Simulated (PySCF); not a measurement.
**NMR problem set**

All values are calculated (PySCF): GFN2-xTB geometry, NMR shieldings at PBE0/pcSseg-1/GIAO. Isolated molecule, averaged over atoms made equivalent by symmetry, fast rotation or ring inversion, no relativistic terms, one computed conformer.

Shifts are taken against calculated references (same method and geometry level): 1H (31.72 ppm), 13C (186.93 ppm) against TMS. Splittings of carbon signals by F and P are missing where no couplings were computed. Where no couplings were computed, multiplicities follow the n + 1 count of equivalent neighbours, and m marks all less simple cases (inequivalent or close neighbours, rings, F or P nearby). Shifts are as computed. Against solution values, carbons near 30 ppm lie about +3 ppm off and those near 130 ppm about +5 ppm; carbons on Cl a further +6 ppm. Of 1211 compounds with measured shifts, 218 miss one by over three times the rms of a fit or turn the order of signals round; such compounds aren't used in these exercises. Carbons bonded to Cl come out too deshielded.

Question: C6H11OP. 1H NMR (300 MHz, computed): δ 6.89 (m, 1H), 6.71 (m, 1H), 6.28 (m, 1H), 2.98 (m, 1H), 2.56 (m, 1H), 2.24 (m, 1H), 2.11 (m, 1H), 1.18 (m, 3H), 0.91 (m, 1H). 13C{1H} NMR (computed): δ 145.3 (CH2), 136.7 (CH), 53.1 (CH), 37.9 (CH2), 20.2 (CH2), 17.9 (CH3). Identify the compound.

Answer: SMILES [P@]1(C=C)(=O)CC[C@H]1C. 6 carbon signals for 6 carbons: no two carbons are equivalent. Carbon types of the structure: 2 × CH, 3 × CH2, 1 × CH3, which accounts for all hydrogens. δC 145.3: terminal =CH2 carbon; an sp2 carbon of a C=C bond. δC 136.7: alkene CH; as expected for a trigonal carbon in a double bond. δC 17.9: methyl carbon; aliphatic region, no heteroatom directly attached. δH 6.28: hydrogen on an alkene CH; attached to an sp2 carbon and in the plane of the double bond.

The data come from this structure; uniqueness wasn't tested.

Question: C7H10N2. 1H NMR (600 MHz, computed): δ 8.34 (d, 1H), 8.24 (s, 1H), 7.27 (m, 1H), 6.81 (d, 1H), 3.10 (s, 6H). 13C{1H} NMR (computed): δ 147.0, 142.9, 137.6, 128.3, 120.0, 42.2. What is it?

Answer: SMILES CN(C)c1cccnc1. Rings plus π bonds: 4 (1 ring in the answer). 6 carbon signals for 7 carbons: some carbons are equivalent by symmetry or fast rotation. Carbon types of the structure: 1 × C, 4 × CH, 2 × CH3, which accounts for all hydrogens. δC 147.0: aromatic carbon bearing nitrogen; the electronegative substituent deshields the carbon that carries it. δC 142.9, 137.6: aromatic CH next to a ring nitrogen. δC 128.3, 120.0: aromatic CH. δC 42.2: methyl carbon bonded to N; the inductive effect lowers its shielding.

This is the structure that produced the data.

Question: C8H10ClF. 1H NMR (400 MHz, computed): δ 5.57 (m, 2H), 4.30 (s, 2H), 2.30 (s, 3H), 2.16 (s, 3H). 13C{1H} NMR (computed): δ 166.0 (C), 121.2 (C), 96.9 (C), 96.8 (C), 74.0 (CH2), 51.7 (CH2), 28.9 (CH3), 20.9 (CH3). Identify the compound.

Answer: SMILES CC(C)=C(C#CCF)CCl. The formula gives 3 degrees of unsaturation (no ring in the answer). 8 carbon signals for 8 carbons: no two carbons are equivalent. Carbon types of the structure: 4 × C, 2 × CH2, 2 × CH3, which accounts for all hydrogens. δC 166.0, 121.2: fully substituted alkene carbon. δC 96.9, 96.8: alkyne carbon; the triple bond shields along its axis, which puts it between sp3 and sp2 carbons. δC 74.0: propargylic sp3 CH2 bonded to F; pulled downfield by the heteroatom. δC 51.7: allylic sp3 CH2 bonded to Cl; deshielded by the electronegative neighbour.

The shifts were computed for this structure.

Timing: 3 timed runs behind this (PBE0/pcSseg-1 NMR shielding; inputs of 19 to 20 atoms) took 36 to 45 s of wall time each, on one thread of Arm Neoverse V1 or Arm Neoverse V2 (where recorded). Some hosts were shared, so the times are rough.
